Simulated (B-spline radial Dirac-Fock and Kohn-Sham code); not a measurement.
Level of theory: relaxed Dirac-Fock hole states (ΔSCF) with Breit and QED corrections and a finite nucleus; a radial B-spline solver. Correlation energy is missing from these numbers.

**Question.** Identify the element and charge state from the binding energies below (tabulated ground configuration; the least bound level is included).

| level | binding energy (eV) |
| --- | --- |
| 1s | 80843.2 |
| 3p1/2 | 3277.6 |
| 4p1/2 | 770.6 |
| 5s | 230.7 |
| 4f5/2 | 206.7 |
| 5p1/2 | 187.8 |
| 5d | 110.5 |

**Answer.** Au⁷⁺: Z = 79 with 72 electrons, [Xe] 4f14 5d4. The hydrogen-like estimate √(E/Ry) = 77.1 for the K level lies 1.9 below Z (screening lowers it, relativity raises it); the outermost level, at 110.5 eV, fixes the charge.

**Question.** An atom or ion in its tabulated ground configuration has these computed binding energies (the last is its least bound level). Which is it?

| level | binding energy (eV) |
| --- | --- |
| K | 182744.1 |
| L1 | 44074.4 |
| L2 | 43120.2 |
| M1 | 17405.5 |
| M2,3 | 15434.1 |

**Answer.** Hs⁹²⁺: Z = 108 with 16 electrons, [Ne] 3s2 3p4. The hydrogen-like estimate √(E/Ry) = 115.9 for the K level lies 7.9 above Z (screening lowers it, relativity raises it); the outermost level, at 15434.1 eV, fixes the charge.

**Question.** An atom or ion in its tabulated ground configuration has these computed binding energies (the last is its least bound level). Which is it?

```
level  binding energy (eV)
   1s              43745.5
   2s              10324.7
   2p               9852.9
```

**Answer.** La⁵¹⁺: Z = 57 with 6 electrons, [He] 2s2 2p2. The hydrogen-like estimate √(E/Ry) = 56.7 for the K level lies 0.3 below Z (screening lowers it, relativity raises it); the outermost level, at 9852.9 eV, fixes the charge.
